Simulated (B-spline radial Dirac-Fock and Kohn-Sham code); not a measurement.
## Scattering functions of Ac

System: the Ac atom, configuration [Rn] 7s2 7p1 (an excited configuration).

Input file task.json (cfg lists n, l and occupation; rrms is the nuclear radius in fm):

```json
{"items": [{
  "Z": 89,
  "q": 0,
  "cfg": [[1, 0, 2], [2, 0, 2], [2, 1, 6], [3, 0, 2], [3, 1, 6], [3, 2, 10], [4, 0, 2], [4, 1, 6], [4, 2, 10], [4, 3, 14], [5, 0, 2], [5, 1, 6], [5, 2, 10], [6, 0, 2], [6, 1, 6], [7, 0, 2], [7, 1, 1]],
  "A": 227,
  "rrms": 5.6697,
  "do": ["scatter"],
  "s": [0.0, 0.05, 0.1, 0.15, 0.2, 0.25, 0.3, 0.35, 0.4, 0.45, 0.5, 0.6, 0.7, 0.8, 0.9, 1.0, 1.1, 1.2, 1.4, 1.6, 1.8, 2.0, 2.5, 3.0, 3.5, 4.0, 5.0, 6.0],
  "pz": [0, 0.1, 0.2, 0.3, 0.4, 0.5, 0.6, 0.8, 1.0, 1.2, 1.4, 1.6, 1.8, 2.0, 2.5, 3.0, 4.0, 5.0, 7.0, 10.0, 15.0, 20.0, 30.0, 40.0, 60.0, 100.0],
  "hv_scatter": [2000, 8047.8, 10000, 20000, 30000, 50000, 100000, 200000]
}]}
```

Run with: `python xray_run.py task.json out`

These are calculated numbers from an atomic code on a B-spline grid; the model is relativistic Hartree-Fock (Dirac-Fock) wave functions, averaged over the configuration. f₀ is the Fourier transform of the spherical electron density, S the Waller-Hartree incoherent function, and s = sin θ/λ.

```tsv
s (Å⁻¹)	f₀	S
0	89.000	0.000
0.05	86.845	2.533
0.1	82.711	6.053
0.15	78.529	9.159
0.2	74.381	12.139
0.25	70.287	15.002
0.3	66.394	17.737
0.35	62.796	20.252
0.4	59.501	22.504
0.45	56.471	24.557
0.5	53.660	26.499
0.6	48.572	30.228
0.7	44.114	33.750
0.8	40.236	37.011
0.9	36.868	39.982
1	33.913	42.640
1.1	31.281	44.988
1.2	28.903	47.074
1.4	24.776	50.705
1.6	21.426	53.909
1.8	18.823	56.837
2	16.878	59.539
2.5	13.857	65.354
3	11.815	69.740
3.5	9.931	72.912
4	8.251	75.290
5	5.990	78.724
6	4.907	81.112
```

f₀ starts at the number of electrons, 89, and has fallen to half at s ≈ 0.69 Å⁻¹. The sum of ⟨r²⟩ over the electrons is 136.0 bohr². It fixes the forward electron scattering factor, f_e(0) = (a₀/3)Σ⟨r²⟩ = 23.988 Å.
